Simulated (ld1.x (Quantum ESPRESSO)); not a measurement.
Pseudopotential generation for Pt: RRKJ, PW91, scalar-relativistic.

ld1.x (Quantum ESPRESSO) 7.5 was run on this input:

```
&input
   title='Pt', zed=78., rel=1, dft='PW91', iswitch=3,
   config='[Xe] 4f14 5d9 6s0.5 6p0.5',
   nld=4, rlderiv=2.55, eminld=-7.0, emaxld=5.0, deld=0.02
 /
 &inputp
   pseudotype=2, tm=.false., rho0=0.001, lloc=0,
   nlcc=.true., new_core_ps=.true., rcore=0.90,
   file_pseudopw='Pt.UPF', file_wfcaegen='ae.wfc', file_wfcncgen='nc.wfc', file_beta='beta', file_chi='chi'
 /
4
6P  2  1   0.50   0.00  2.35  2.35  0.0
5D  3  2   9.00   0.00  1.35  1.35  0.0
4F  4  3  14.00   0.00  0.95  0.95  0.0
6S  1  0   0.50   0.00  1.80  1.80  0.0
 &test
   configts(1)='4f14 5d9 6s0.5 6p0.5'
 /
```

Command:

```bash
ld1.x < Pt.in > Pt.out
```

Resulting log (shortened: banner, matrices, multipoles, cross overlaps and the repeated all-electron block are left out):

```
Program LD1 v.7.5
     --------------------------- All-electron run ----------------------------

     Pt
     scalar relativistic calculation

     atomic number is 78.00
     dft =PW91   lsd =0 sic =0 latt =0  beta=0.20 tr2=1.0E-14
     Exchange-correlation= PW91
                           (   1   4   2   2   0   0   0)
     mesh =1277 r(mesh) =  98.81913 a.u. xmin = -7.00 dx = 0.01250
     1 Ry =  13.60569312 eV, c = 137.03599908

     n l     nl                  e(Ry)          e(Ha)          e(eV)
     1 0     1S 1( 2.00)     -5765.7287     -2882.8643    -78446.7349
     2 0     2S 1( 2.00)     -1012.9445      -506.4722    -13781.8116
     2 1     2P 1( 6.00)      -877.7801      -438.8901    -11942.8069
     3 0     3S 1( 2.00)      -237.9934      -118.9967     -3238.0645
     3 1     3P 1( 6.00)      -198.6404       -99.3202     -2702.6407
     4 0     4S 1( 2.00)       -51.2014       -25.6007      -696.6299
     4 1     4P 1( 6.00)       -38.2981       -19.1491      -521.0727
     3 2     3D 1(10.00)      -155.9946       -77.9973     -2122.4150
     5 0     5S 1( 2.00)        -7.5715        -3.7858      -103.0156
     5 1     5P 1( 6.00)        -4.2039        -2.1019       -57.1963
     4 2     4D 1(10.00)       -22.6371       -11.3186      -307.9938
     4 3     4F 1(14.00)        -5.2374        -2.6187       -71.2579
     5 2     5D 1( 9.00)        -0.5333        -0.2667        -7.2564
     6 0     6S 1( 0.50)        -0.4799        -0.2399        -6.5289
     6 1     6P 1( 0.50)        -0.1040        -0.0520        -1.4156

     final scf error:  3.2E-15 reached in  33 iterations

     Etot =  -36830.390111 Ry,  -18415.195055 Ha, -501102.985450 eV

     Ekin =   41086.872453 Ry,   20543.436226 Ha,  559015.377977 eV
     Encl =  -91525.557557 Ry,  -45762.778779 Ha,-1245268.649038 eV
     Eh   =   14320.109297 Ry,    7160.054649 Ha,  194835.012588 eV
     Exc  =    -711.814304 Ry,    -355.907152 Ha,   -9684.726977 eV

     normalization and overlap integrals

     s(1S/1S) =  1.000000  <r> =   0.0171  <r2> =    0.0004  r(max) =   0.0106
     s(2S/2S) =  1.000000  <r> =   0.0723  <r2> =    0.0062  r(max) =   0.0612
     s(2P/2P) =  1.000000  <r> =   0.0652  <r2> =    0.0052  r(max) =   0.0507
     s(3S/3S) =  1.000000  <r> =   0.1871  <r2> =    0.0400  r(max) =   0.1726
     s(3P/3P) =  1.000000  <r> =   0.1882  <r2> =    0.0411  r(max) =   0.1726
     s(4S/4S) =  1.000000  <r> =   0.4150  <r2> =    0.1944  r(max) =   0.3890
     s(4P/4P) =  1.000000  <r> =   0.4419  <r2> =    0.2220  r(max) =   0.4089
     s(3D/3D) =  1.000000  <r> =   0.1704  <r2> =    0.0340  r(max) =   0.1396
     s(5S/5S) =  1.000000  <r> =   0.9523  <r2> =    1.0180  r(max) =   0.8657
     s(5P/5P) =  1.000000  <r> =   1.1045  <r2> =    1.3818  r(max) =   0.9810
     s(4D/4D) =  1.000000  <r> =   0.4682  <r2> =    0.2534  r(max) =   0.4193
     s(4F/4F) =  1.000000  <r> =   0.5161  <r2> =    0.3247  r(max) =   0.3842
     s(5D/5D) =  1.000000  <r> =   1.6828  <r2> =    3.4315  r(max) =   1.2596
     s(6S/6S) =  1.000000  <r> =   2.8712  <r2> =    9.4873  r(max) =   2.3532
     s(6P/6P) =  1.000000  <r> =   4.8980  <r2> =   29.1249  r(max) =   3.5106

     ------------------------ End of All-electron run ------------------------

     --------------------- Generating NC pseudopotential ---------------------

      Generating local pot.: lloc=0, matching radius rcloc =   1.8000

      Computing core charge for nlcc:

       r > 0.91 : true rho core
      Core charge pseudized with two Bessel functions
      Integrated core pseudo-charge :  14.12

      Wfc   6P  rcut= 2.324  Estimated cut-off energy=       31.09 Ry
      This function has    0 nodes for 0 < r <    2.324

      Wfc   5D  rcut= 1.341  Estimated cut-off energy=      128.15 Ry
      This function has    0 nodes for 0 < r <    1.341

      Wfc   4F  rcut= 0.945  Estimated cut-off energy=      336.86 Ry
      This function has    0 nodes for 0 < r <    0.945

     ------------------- End of pseudopotential generation -------------------

     Computing logarithmic derivative in   2.55247
     Computing logarithmic derivative in   2.55247
     Computing the partial wave expansion
       no projector for channel:   0
     R is outside the sphere for l=    1 j= 0.00
     R is outside the sphere for l=    2 j= 0.00
     R is outside the sphere for l=    3 j= 0.00

     ---------------------- Testing the pseudopotential ----------------------

     Pt
     scalar relativistic calculation

     atomic number is 78.00   valence charge is 24.00
     dft =PW91   lsd =0 sic =0 latt =0  beta=0.20 tr2=1.0E-14
     mesh =1277 r(mesh) =  98.81913 xmin = -7.00 dx = 0.01250

     n l     nl             e AE (Ry)        e PS (Ry)    De AE-PS (Ry)
     4 3     4F   1(14.00)       -5.23736       -5.23736        0.00000
     3 2     5D   1( 9.00)       -0.53333       -0.53334        0.00000
     1 0     6S   1( 0.50)       -0.47987       -0.47986       -0.00000
     2 1     6P   1( 0.50)       -0.10404       -0.10404       -0.00000

     eps = 2.7E-15  iter = 15

     Etot =  -36830.390111 Ry,  -18415.195055 Ha, -501102.985450 eV
     Etotps =  -633.853757 Ry,    -316.926879 Ha,   -8624.019709 eV

     Ekin =     851.536981 Ry,     425.768490 Ha,   11585.750846 eV
     Encl =   -1036.587631 Ry,    -518.293815 Ha,  -14103.493200 eV
     Ehrt =     537.732741 Ry,     268.866371 Ha,    7316.226657 eV
     Ecxc =     -95.858045 Ry,     -47.929022 Ha,   -1304.215143 eV
     (Ecc =     -27.626141 Ry,     -13.813070 Ha,    -375.872794 eV)
     Epseu=    -890.677804 Ry,    -445.338902 Ha,  -12118.288869 eV

     ---------------------- End of pseudopotential test ----------------------
```

Generation and configuration tests took about 2.7 s on one core of a shared server CPU.
